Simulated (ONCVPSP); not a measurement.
**Cu: excitation energies, all-electron against ONCV**

- Element: Cu (Z = 29)
- Generator: ONCVPSP 4.0.1
- Type: optimised norm-conserving Vanderbilt (ONCV)
- Functional: PBE
- Relativity: scalar-relativistic
- Frozen core: [Ne]
- Valence charge: 19
- Reference configuration: 3s2 3p6 3d10 4s1
- Partial waves: 3s+4s: rc 0.95 bohr, ncon 4, nbas 8, qcut 13.4 1/bohr, 2 projectors; 3p: rc 0.85 bohr, ncon 3, nbas 7, qcut 15.9 1/bohr, 2 projectors, debl 0.4 Ha; 3d: rc 0.90 bohr, ncon 4, nbas 8, qcut 14.4 1/bohr, 2 projectors, debl 0.9 Ha
- Local potential: polynomial inside 0.55 bohr (lpopt 5, dvloc0 -1 Ha)
- Core correction: Teter function, fcfact 4, rcfact 1.65

In the p channel the program set the typed energies aside and used -2.651, 0.250 Ha.

Energies are relative to the spin-unpolarised reference configuration 3s2 3p6 3d10 4s1; without spin polarisation the order of configurations can differ from experiment. Not all tests gave a result: 1 of 4 tests not solved or not reliable.

| valence configuration | charge | ΔE all-electron (eV) | error AE − PS (meV) |
| --- | --- | --- | --- |
| 3s2 3p6 3d10 4s0 | +1 | 8.150 | +1.6 |
| 3s2 3p6 3d9 4s0 | +2 | 29.483 | -0.9 |
| 3s2 3p6 3d10 4s0 4p1 | 0 | 4.138 | +1.1 |

Levels in the configuration 3s2 3p6 3d10 4s0:

| level | all-electron (eV) | pseudo (eV) |
| --- | --- | --- |
| 3s | -123.322 | -123.314 |
| 3p | -80.794 | -80.786 |
| 3d | -13.659 | -13.659 |

Time and hardware: the ONCVPSP run behind this took 5.2 s on one thread (processor not recorded).
